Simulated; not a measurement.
Ideal-gas functions of `[NH2][Zn][SiH2]F` at 400 K and 1 bar, from a frequency run at PBE0-D4/def2-TZVP.

Molar mass 130.51 g/mol, point group Cs (symmetry number 1), electronic degeneracy 1, moments of inertia 30.434, 336.83, 358.775 u Å². Harmonic wavenumbers (cm⁻¹, unscaled): 63, 91, 110, 186, 260, 334, 440, 670, 670, 741, 841, 872, 944, 1555, 2194, 2199, 3583, 3678.

Use S(trans) = R[1.5 ln M + 2.5 ln T − 1.1517]; rotational temperatures θ = 24.2544 K / I; S(rot) = R[ln(√π/σ · √(T³/θAθBθC)) + 1.5]; for each mode x = 1.438777 ν̃/T, S = R[x/(eˣ − 1) − ln(1 − e⁻ˣ)] and H = RT x/(eˣ − 1); 1 cm⁻¹ = 0.0119627 kJ/mol; R = 8.31446 J/(mol·K).

Task: By hand: the entropy, in J/(mol·K).

Result: Translation 175.7. Rotation: θ = 0.797, 0.072, 0.0676 K, giving 115.0. Vibration, mode by mode: 20.68, 17.64, 16.08, 11.81, 9.17, 7.27, 5.31, 2.76, 2.76, 2.26, 1.70, 1.55, 1.26, 0.20, 0.03, 0.03, 0.00, 0.00, in all 100.5. Electronic 0.0. Sum 391.2 J/(mol·K).

Task: By hand: H − E and G − E in kJ/mol, counted from the electronic energy.

Result: Zero-point energy ½ × 19431 × 0.0119627 = 116.2; thermal vibration 19.6; translation, rotation and pV give 4 RT = 13.3. H − E = 149.1 kJ/mol, and G − E = 149.1 − 400 × 391.2/1000 = -7.4 kJ/mol.

Vibration gives 26 % of the entropy, 54.4 J/(mol·K) of it from the modes under 150 cm⁻¹: soft modes count most, and the harmonic formula is weakest for them. The sum counts one conformer and one mirror image; others add a mixing term.

Wall times of runs on this molecule (8 atoms): PBE0-D4/def2-TZVP relaxation, 37 s; PBE0-D4/def2-TZVP vibrational analysis, 82 s. They ran on 4 threads of Arm Neoverse V2. The hosts were shared, so the times are rough. The program was a development build.
